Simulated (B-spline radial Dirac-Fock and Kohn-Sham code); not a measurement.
# Compton profile of Cm⁸⁷⁺

System: the Cm⁸⁷⁺ ion in the configuration [He] 2s2 2p5.

Model: the impulse approximation on Dirac-Fock orbitals of the configuration average with a finite nucleus. Program: a radial B-spline solver. pz is in atomic units of momentum; subshell profiles are per electron, for a selection of subshells; open shells are spread over both j values by their weights.

```tsv
pz	J total	J 2s1/2	J 2p1/2	J 2p3/2
0	0.1290	0.0244	0.0117	0.0141
1.8	0.1286	0.0242	0.0117	0.0141
2.5	0.1282	0.0240	0.0117	0.0141
3.6	0.1274	0.0236	0.0117	0.0141
5.2	0.1256	0.0228	0.0117	0.0141
7.4	0.1223	0.0213	0.0116	0.0140
11	0.1146	0.0181	0.0115	0.0137
15	0.1036	0.0141	0.0112	0.0131
22	0.08134	0.00779	0.0100	0.0110
31	0.05484	0.00291	0.00770	0.00752
44	0.02980	0.000800	0.00445	0.00351
64	0.01325	0.000600	0.00164	0.000928
91	0.005712	0.000446	0.000456	0.000172
```

J(0) = 0.1290. The 2s1/2 subshell gives the largest part, 38 %.

Mean momentum ⟨p⟩ by subshell (a.u.): 1s1/2 121, 2s1/2 44.0, 2p1/2 56.5, 2p3/2 44.5.

Values without a named source are computed, but for edge energies of neutral atoms, which are taken from tables.
